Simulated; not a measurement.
All-electron atom: Rf II in [Rn] 5f14 6d1 7s2 (the NIST ground configuration).

All-electron calculation, Dirac Kohn-Sham, relativistic LDA (MacDonald-Vosko exchange, VWN5 correlation), spin-unpolarised, spherical densities, finite nucleus; open shells fill j = l - 1/2 first; Fermi nuclear charge, rms radius 5.95 fm (estimated from 0.836 A^(1/3) + 0.57 fm). Program: a radial shooting solver on a logarithmic mesh with Libxc functionals.

Energy parts (hartree):
| part | energy |
|---|---|
| total | -38585.3919 |
| kinetic | 50884.0134 |
| electron-nucleus | -103085.7426 |
| Hartree | 14093.1302 |
| exchange-correlation | -476.7928 |

Orbitals (lengths in bohr, moments of r in powers of bohr; r(90%) holds 90 % of the orbital's charge):
orbital  occ.  eigenvalue (hartree)   <1/r>       <r^4>      <r^2>  r(90%)  small-component weight
1s1/2       2             -5725.022   154.7   1.010e-07  0.0001835  0.0213                1.69e-01
2s1/2       2             -1124.097   40.39  0.00001276   0.002641  0.0745                4.10e-02
2p1/2       2             -1090.825   40.51   6.950e-06   0.001758  0.0636                4.13e-02
2p3/2       4             -831.3408   26.22  0.00001667   0.002907  0.0795                3.29e-02
3s1/2       2             -294.9274   14.44   0.0004531    0.01721   0.181                1.43e-02
3p1/2       2             -279.2289   14.39   0.0003729    0.01520   0.173                1.43e-02
3p3/2       4             -217.4602   10.58   0.0007021    0.02117   0.202                1.18e-02
3d3/2       4             -192.9660   10.49   0.0004287    0.01561   0.179                1.18e-02
3d5/2       6             -181.4004   9.829   0.0005084    0.01716   0.187                1.12e-02
4s1/2       2             -80.55174   6.196    0.008682    0.07790   0.376                5.46e-03
4p1/2       2             -73.10716   6.097    0.008526    0.07631   0.375                5.37e-03
4p3/2       4             -56.02140   4.787     0.01485     0.1013   0.431                4.39e-03
4d3/2       4             -44.34348   4.623     0.01449    0.09748   0.430                4.18e-03
4d5/2       6             -41.36609   4.389     0.01671     0.1049   0.445                3.97e-03
4f5/2       6             -25.89476   4.165     0.01473    0.09271   0.433                3.63e-03
4f7/2       8             -25.04463   4.077     0.01575    0.09606   0.440                3.54e-03
5s1/2       2             -19.30480   2.841      0.1352     0.3113   0.743                1.96e-03
5p1/2       2             -16.13184   2.732      0.1528     0.3282   0.768                1.86e-03
5p3/2       4             -11.52096   2.221      0.2710     0.4366   0.885                1.47e-03
5d3/2       4              -6.88959   2.007      0.3971     0.5155   0.977                1.25e-03
5d5/2       6              -6.21182   1.909      0.4679     0.5589    1.02                1.16e-03
6s1/2       2              -3.10346   1.187       3.120      1.473    1.63                4.89e-04
6p1/2       2              -2.11471   1.065       4.801      1.796    1.82                4.00e-04
6p3/2       4              -1.36945  0.8427       10.76      2.661    2.23                2.68e-04
5f5/2       6              -1.00568   1.429       2.138      1.036    1.46                6.94e-04
5f7/2       8              -0.89562   1.385       2.504      1.108    1.51                6.58e-04
7s1/2       2              -0.46280  0.4153       158.4      10.32    4.38                6.60e-05
6d3/2       1              -0.37793  0.5463       75.61      6.473    3.64                1.09e-04
6d5/2       0              -0.33705  0.5065       100.5      7.463    3.92                9.28e-05

The highest occupied level is 6d3/2 at -10.284 eV. The density falls to 0.001 e/bohr^3 at r = 4.54 bohr. For comparison, the ionisation energy in NIST's Atomic Spectra Database is 14.35 eV (theoretical). In exact Kohn-Sham theory the highest level is minus the ionisation energy, but local and semilocal functionals leave it too shallow, through self-interaction and a potential that decays too fast; potentials with the right tail come closer.

Beside tabulated values, note that spin-unpolarised runs miss the spin-polarisation part of the exchange energy of open shells.

Time and hardware: the calculation behind this took 0.2 s of wall time on one thread (processor not recorded).
